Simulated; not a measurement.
Reactions of CH₃F₃Si (`C[Si](F)(F)F`).

Calculated with an electronic-structure code (gas phase, PBE0-D4/def2-TZVP geometries, no zero-point term in ΔE). CCSD(T)/CBS is the MP2 limit (def2-TZVPP, def2-QZVPP) plus CCSD(T) − MP2 in def2-TZVPP, frozen cores. This one scheme is used for every species, atoms too. Open shells (•) are unrestricted, without spin–orbit coupling. Spin–orbit coupling would lower the free atoms: a little for Cl. def2 core potentials past Kr. Bonds to Br, Ge, I, In are less sure, by a few kJ/mol each and by 10 to 20 or more in all where they break to atoms, as the def2 sets lack core-valence functions. Scalar relativity is left out up to krypton. One conformer a species, not always the lowest.

```tsv
reaction	CCSD(T)/CBS(def2) (kJ/mol)
`C[Si](F)(F)F` + `C[NH][GeH3]` → `C[N](C)[GeH3]` + `F[SiH](F)F`	85
`C[Si](F)(F)F` + `[SiH3]`• → `[CH2][Si](F)(F)F`• + SiH₄	?
`C[Si](F)(F)F` + Cl• → `[CH2][Si](F)(F)F`• + HCl	12
`C[Si](F)(F)F` + `COB(O)Br` → `COB(Br)OC` + `F[SiH](F)F`	111
`C[Si](F)(F)F` + `[CH3][In]([F])[I]` → `C[Si](F)(F)I` + `[CH3][In]([F])[F]`	165
`C[Si](F)(F)F` → `FC[SiH](F)F`	293
`C[Si](F)(F)F` + CH₃NH₂ → `CN[Si](F)(F)F` + CH₄	-65
`C[Si](F)(F)F` → F₂ + `C[Si]F`	1066
`C[Si](F)(F)F` + `N[SiH](O)O` → `O[SiH](O)N[Si](F)(F)F` + CH₄	?
`C[Si](F)(F)F` + `[OH]`• → `[CH2][Si](F)(F)F`• + H₂O	?
```

**Question.** Fill in the missing values. (An estimate is asked.)

**Answer.** Computed: `C[Si](F)(F)F` + `[SiH3]`• → `[CH2][Si](F)(F)F`• + SiH₄: +55.3 kJ/mol; `C[Si](F)(F)F` + `N[SiH](O)O` → `O[SiH](O)N[Si](F)(F)F` + CH₄: -75.0 kJ/mol; `C[Si](F)(F)F` + `[OH]`• → `[CH2][Si](F)(F)F`• + H₂O: -67.3 kJ/mol.

Largest T1 diagnostic: 0.016, for `[CH3][In]([F])[F]`.

Wall-clock times of runs on species here (2 to 13 atoms): PBE0-D4/def2-TZVPP single point (23 runs), 0.2 to 6 s each on 2 to 4 threads, plus one NVIDIA H100 GPU for 2 of the runs; PBE0-D4/def2-TZVP vibrational analysis (23 runs), 0.8 s to 4.2 min each on 2 to 4 threads, plus one NVIDIA H100 GPU for 2 of the runs. They ran on various AMD EPYC and Arm Neoverse processors (where recorded). Some hosts and some GPUs were shared, and the program was a development build.
